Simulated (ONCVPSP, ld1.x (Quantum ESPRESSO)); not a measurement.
# Pseudopotentials across the periodic table

Generated with ld1.x 7.5 (TM, RRKJ, ultrasoft, PAW), atompaw 4.2 or ONCVPSP 4.0.1. The cutoff is in Ry: for ld1.x and atompaw files where the sum of valence levels is converged to 10 mRy in a Bessel basis, for ONCV files where the hardest occupied wave has 1 mHa per electron of residual kinetic energy. The error is the largest all-electron minus pseudo excitation energy over each file’s own test configurations (ionisations up to +4, promotions, holes and added fractions of an electron), all of which were solved. The labels leave out finer settings (local radius, basis sizes, second energies), which also bear on the numbers. Spin-polarised tests are not counted. The rows are a selection from randomly drawn settings: files with unsolved tests, undetermined cutoffs or missed reference levels are left out.

A true bound ghost makes a file unfit for plane-wave use even where its test errors are small: the radial tests pick states by their node count and pass the ghost by.

```tsv
element	potential	cutoff (Ry)	largest error (meV)	bound ghosts
Mg	TM, PBEsol, scalar-relativistic, rc 2.40/3.85 (sp), local s, core correction yes, reference 3s1.75 3p0.25	6	+51	none
Mn	ONCV, PBE, scalar-relativistic, rc 1.10/1.25/1.00 (spd), local d, core correction yes, reference 3s2 3p6 3d5 4s1.5, qcut 14/9.9/9.9, projectors 3/1/0	422	-4.6	none
Nb	ONCV, PBEsol, fully relativistic, rc 1.55/1.35/2.15 (spd), local smoothed, core correction yes, reference 4s2 4p6 4d4 5s0.75, qcut 8.5/6.3/8.2, projectors 3/1/2	77	-0.8	none
I	TM semilocal, PBEsol, scalar-relativistic, rc 1.45/1.60 (sp), local s, core correction yes, reference 5s1 5p6	60	-71	none
Np	ONCV, PBE, scalar-relativistic, rc 2.35/2.90/4.00/1.95 (spdf), local smoothed, core correction yes, reference 5f4 6s2 6p6 6d1 7s1.75 7p0.25, qcut 6.5/4.7/4.7/7.5, projectors 2/2/2/2	52	+33	s, p
```

(1) Fill in the row for V: ONCV, LDA (Perdew-Wang 92), scalar-relativistic, rc 0.95/1.00/0.95 (spd), local d, core correction no, reference 3s2 3p6 3d3, qcut 8.7/7.2/9.7, projectors 1/2/0.

## Answers

(1) cutoff 577 Ry, largest error +59 meV, bound ghosts: none.

Run times: 6 timed runs behind this took 2.1 to 6.8 s of wall time each (median 4.1 s), on one thread (processor not recorded).
